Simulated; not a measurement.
The numbers below are computed, except where a source is named.
The molybdenum ion Mo3+, 39 electrons, occupied as [Ar] 3d10 4s2 4p5.75 4d3 4f0.25 (fractional occupations, a model configuration). Level of theory: Dirac Kohn-Sham, PBE, spin-unpolarised, spherical densities, finite nucleus; open shells fill j = l - 1/2 first; Fermi nuclear charge, rms radius 4.4091 fm (a radial shooting solver on a logarithmic mesh with Libxc functionals).

X-ray form factor f0, the Fourier transform of the density (f0(0) = 39):

sin(theta)/lambda (1/angstrom)  f0 (electrons)
0.05                                    38.473
0.1                                     37.085
0.15                                    35.159
0.2                                     32.952
0.25                                    30.673
0.3                                     28.487
0.4                                     24.724
0.5                                     21.835
0.6                                     19.584
0.8                                     16.001
1                                       12.951
1.25                                     9.901
1.5                                      7.844
2                                        5.820

Run time: the calculation behind this took 0.2 s of wall time on one thread (processor not recorded).
